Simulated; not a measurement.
Species: the berkelium ion Bk88+. Configuration: [He] 2s2 2p5.

Method: non-relativistic Kohn-Sham, PBE, spin-polarised, spherical densities, point nucleus; open shells are filled with parallel spins first (spin-orbit coupling, left out, can overturn this in heavy ions); relativity is left out, which matters for an element this heavy; computed with a radial shooting solver on a logarithmic mesh with Libxc functionals.

Energy parts (eV):
total: -461501.16
kinetic: 461490.85
electron-nucleus: -941243.17
Hartree: 22267.94
exchange-correlation: -4016.78

Orbitals (lengths in bohr, moments of r in powers of bohr; r(90%) holds 90 % of the orbital's charge):
1s up: occ. 1; eigenvalue (eV) -121685.5; <r^2> 0.0003236; <1/r> 96.50; r(90%) 0.0277
1s down: occ. 1; eigenvalue (eV) -121666.5; <r^2> 0.0003235; <1/r> 96.52; r(90%) 0.0276
2s up: occ. 1; eigenvalue (eV) -28469.72; <r^2> 0.004763; <1/r> 23.40; r(90%) 0.0974
2s down: occ. 1; eigenvalue (eV) -28441.46; <r^2> 0.004767; <1/r> 23.38; r(90%) 0.0974
2p up: occ. 3; eigenvalue (eV) -28042.96; <r^2> 0.003472; <1/r> 23.36; r(90%) 0.0862
2p down: occ. 2; eigenvalue (eV) -28007.27; <r^2> 0.003476; <1/r> 23.35; r(90%) 0.0862

The highest occupied level is 2p down at -28007 eV. For comparison, the ionisation energy in NIST's Atomic Spectra Database is 28800 eV (theoretical). In exact Kohn-Sham theory the highest level is minus the ionisation energy, but local and semilocal functionals leave it too shallow, through self-interaction and a potential that decays too fast; potentials with the right tail come closer. Summed over all electrons, <r^2> = 0.02754 bohr^2, which gives a Langevin (diamagnetic) susceptibility term of -0.0218 x 10^-6 cm^3/mol.

Run time: the run behind this took 0.06 s of wall time on one thread (processor not recorded).
